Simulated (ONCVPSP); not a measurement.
**Building the ONCV potential for lithium (Li) (PBEsol, scalar-relativistic).**

ONCVPSP 4.0.1 input, shortened (lines: element, Z, core and valence counts, functional; n l f; lmax; l rc ep ncon nbas qcut; lloc lpopt rc5 dvloc0; l nproj debl; icmod fcfact rcfact), PBEsol, scalar-relativistic:

```
  Li 3.00    0    3  -116133      upf
    1    0    2.00
    2    0    0.75
    2    1    0.25
    1
    0    1.15    0.00    5    9   13.70
    1    4.00    0.00    5   10    2.40
    4    4    1.05    0.00
    0    2    2.80
    1    2    1.60
    0    0.00    0.00
```

(1) Estimate the cutoffs (Ha) at which the residual kinetic energy of the hardest occupied pseudo-wave falls to 1 and 0.1 mHa per electron.

(2) Does the potential have ghost states?

(3) Which valence shell sets the plane-wave cutoff?

(4) Tests: 1s2 2s1 2p0; 1s2 2s0 2p0; 1s2 2s0.5 2p0; 1s1 2s1 2p0. Which has the largest error in its energy relative to the reference configuration, and how large is it?

Results:

(1) 54 Ha and 65 Ha.

(2) No bound ghost flagged; GHOST(+) flagged for p at 467.3 eV.

(3) 1s: 54 Ha for 1 mHa per electron, against 35 Ha for 2s.

(4) 1s1 2s1 2p0, with +525 meV (all-electron minus pseudo) on +67.34 eV.

Timing: the ONCVPSP run behind this needed 2.6 s of wall time on one thread (processor not recorded).
